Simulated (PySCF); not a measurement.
Members of the series SiXY, Y = methyl; each row names its spin state. Isolated molecules, 0 K electronic values unless said otherwise. One relaxed conformer stands for each flexible species; it need not be the lowest. Strings in code marks are SMILES.

The LUMO from two functionals at the same geometries (B3LYP-D3(BJ)/def2-TZVP), both in PySCF: PBE-D3(BJ)/def2-TZVP and B3LYP-D3(BJ)/def2-TZVP. B3LYP has the VWN-RPA correlation part, as in Gaussian. 

```
species                                                                                            PBE-D3(BJ)/def2-TZVP (eV)
-------------------------------------------------------------------------------------------------  -------------------------
X = methyl, multiplicity 1 (`C[Si]C` (lower singlet))                                                                  -2.95
X = fluoro, multiplicity 1 (`C[Si]F` (lower singlet))                                                                  -2.99
X = chloro, multiplicity 1 (`C[Si]Cl` (lower singlet))                                                                 -3.35
X = hydroxy, multiplicity 1 (`C[Si]O` (lower singlet; C–Si–O–H torsion 0°))                                            -2.48
X = boryl, multiplicity 1 (`B[Si]C` (singlet; the order of the spin states depends on the level))                      -3.24
X = mercapto, multiplicity 1 (`C[Si]S` (lower singlet; C–Si–S–H torsion 0°))                                           -2.98
X = vinyl, multiplicity 1 (`C=C[Si]C` (lower singlet; C–C–Si–C torsion 179°))                                          -3.18
X = formyl, multiplicity 1 (`C[Si]C=O` (lower singlet; C–Si–C–O torsion 93°))                                          -2.82
X = isocyano, multiplicity 1 (`[C-]#[N+][Si]C` (lower singlet))                                                        -3.91
X = H, multiplicity 1 (`[SiH]C` (lower singlet))                                                                       -3.42
```

What does B3LYP-D3(BJ)/def2-TZVP give for each?


- X = methyl, multiplicity 1 (`C[Si]C` (lower singlet)): -2.28
- X = fluoro, multiplicity 1 (`C[Si]F` (lower singlet)): -2.35
- X = chloro, multiplicity 1 (`C[Si]Cl` (lower singlet)): -2.72
- X = hydroxy, multiplicity 1 (`C[Si]O` (lower singlet; C–Si–O–H torsion 0°)): -1.84
- X = boryl, multiplicity 1 (`B[Si]C` (singlet; the order of the spin states depends on the level)): -2.54
- X = mercapto, multiplicity 1 (`C[Si]S` (lower singlet; C–Si–S–H torsion 0°)): -2.35
- X = vinyl, multiplicity 1 (`C=C[Si]C` (lower singlet; C–C–Si–C torsion 179°)): -2.49
- X = formyl, multiplicity 1 (`C[Si]C=O` (lower singlet; C–Si–C–O torsion 93°)): -1.94
- X = isocyano, multiplicity 1 (`[C-]#[N+][Si]C` (lower singlet)): -3.21
- X = H, multiplicity 1 (`[SiH]C` (lower singlet)): -2.74
Over these rows, drawn at random from the members with no instability flagged (it was tested for open shells, ions and some series alone), PBE minus B3LYP-D3(BJ): mean -0.69 eV, from -0.88 eV to -0.63 eV.
